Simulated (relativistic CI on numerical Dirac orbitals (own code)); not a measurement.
**What each ingredient does to the levels of Ra XLI**

Base calculation: Dirac-Coulomb-Breit CI, separate exchange-only KLI orbitals for each configuration, model QED, unscaled Slater integrals.

Configuration list (outside the closed core [Ar] 3d10): 4s²4p⁶4d¹⁰4f², 4s²4p⁶4d⁹4f³, 4s²4p⁶4d¹⁰4f5s, 4s²4p⁵4d¹⁰4f³, 4s²4p⁶4d¹⁰4f5p, 4s²4p⁶4d¹⁰5s², 4s4p⁶4d¹⁰4f³, 4s²4p⁶4d¹⁰5s5p, 4s²4p⁶4d¹⁰4f5d, 4s²4p⁶4d⁹4f²5s, 4s²4p⁶4d¹⁰5p², 4s²4p⁶4d¹⁰5s5d, 4s²4p⁶4d¹⁰4f5f, 4s²4p⁶4d⁹4f²5p, 4s²4p⁶4d¹⁰5p5d, 4s²4p⁶4d¹⁰4f5g, 4s²4p⁶4d¹⁰4f6s, 4s²4p⁶4d¹⁰5d², 4s²4p⁶4d¹⁰4f6p, 4s²4p⁵4d¹⁰4f²5s, 4s²4p⁶4d¹⁰4f6d, 4s²4p⁶4d¹⁰4f6g, 4s²4p⁶4d¹⁰4f7s, 4s4p⁶4d¹⁰4f5s², 4s4p⁶4d¹⁰4f5p². Double excitations out of closed p, d and f shells are left out; levels of such configurations are missing from the list, as are those of other unlisted configurations, and high levels can miss mixing partners.

Variants: (1) non-relativistic limit; (2) only the first 3 configurations. Shifts of the energy above 4s²4p⁶4d¹⁰4f² ³H4, in cm⁻¹, for the lowest level and the first level of each name with at least 55 % of one term (blank where a level changes its place among those of its configuration and J or its character, or is not in the variant):

```csv
Level,Base,Δ(1),Δ(2)
4s²4p⁶4d¹⁰4f² ³H4,0,0,0
4s²4p⁶4d¹⁰4f² ³F2,32309,-13656,+1670
4s²4p⁶4d¹⁰4f² ³H5,86468,-86468,+23
4s²4p⁶4d¹⁰4f² ³F3,106238,-87585,+1134
4s²4p⁶4d¹⁰4f² ³P0,121156,-32743,+3561
4s²4p⁶4d¹⁰4f² ³H6,139490,-139490,+787
4s²4p⁶4d¹⁰4f² ³P1,177264,-88851,+3880
4s²4p⁶4d¹⁰4f² ³F4,198904,,+569
4s²4p⁶4d¹⁰4f² ¹I6,206375,-122422,+1307
4s²4p⁶4d¹⁰4f² ¹S0,354614,-143620,+2162
4s²4p⁶4d⁹4f³ ⁵G°2,2165806,-69583,-877
4s²4p⁶4d⁹4f³ ⁵D°0,2238233,-132064,-1297
```

At this charge energies of transitions that change n are usually good to better than 1 %, and those within a shell (Δn = 0) to a few per cent. Terms inside the open d or f shell come out 10 to 20 % too wide with unscaled integrals.

Ionisation energy from the two ground configurations alone: base 1801.78 eV. The NIST ASD value (theoretical) is 1820 eV.

LS names give the leading component of a level, which can be under half, so a name can repeat, a term be missing and a line seem to break the LS rules.

Timing: 3 timed runs behind this needed 0.56 to 3.8 s of wall time each, on one thread of Intel Xeon 6975P-C (Granite Rapids). The hosts were shared with other jobs.
